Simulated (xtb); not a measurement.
Cl2Ge, singlet, at a GFN2-xTB geometry; GFN2-xTB with ALPB(water) in xtb.

A correct input:

xtb was given this input:
```
$ xtb mol.xyz --gfn 2 --chrg 0 --uhf 0 --alpb water --json

# file mol.xyz
3

Ge    -0.00059285    -0.00984996     0.71845420
Cl     1.03004534     1.30072876    -0.65763687
Cl    -1.02892939    -1.28218766    -0.69474750
```

It converges to -11.17139 Eh.

Edit:
```diff
-Cl    -1.02892939    -1.28218766    -0.69474750
+Cl   -1,02892939   -1.28218766   -0.69474750
```

Q: Predict the outcome of the edited job.

A: A coordinate of atom 3 has a decimal comma. The run ends without an error and gives nearly the same energy, 85.0 µEh from the correct input's -11.17139 Eh.

Edit:
```diff
-$ xtb mol.xyz --gfn 2 --chrg 0 --uhf 0 --alpb water --json
+$ xtb mol.xyz --gfn 3 --chrg 0 --uhf 0 --alpb water --json
```

Q: What does the program do after this edit?

A: --gfn 3 names no method. The program accepts it and gives the same energy as the correct input, -11.17139 Eh, so here the slip does no harm.

Edit:
```diff
-$ xtb mol.xyz --gfn 2 --chrg 0 --uhf 0 --alpb water --json
+$ xtb mol.xyz --gfn 2 --chrg 0 --uhf 0 --json
 # file mol.xyz
-3
+2
```

Q: What does the program do after this edit?

A: The first line of the XYZ file counts one atom too few, so the last Cl is dropped and the GeCl radical is computed, in the gas phase because --alpb water is gone too. The run ends without an error, but with the wrong result: -6.49241 Eh against -11.17139 Eh for the correct input (4.68 Eh, nearly all from the missing atom). Signs: gap 0.00 eV in place of 3.85 eV; only two atomic charges in place of three.

Edit:
```diff
-$ xtb mol.xyz --gfn 2 --chrg 0 --uhf 0 --alpb water --json
+$ xtb mol.xyz --gfn 2 --chrg 0 --uhf 0 --alpb water --gnf2 --json
```

Q: Predict the outcome of the edited job.

A: An option is misspelt. The program ignores the option; the run is otherwise unchanged.
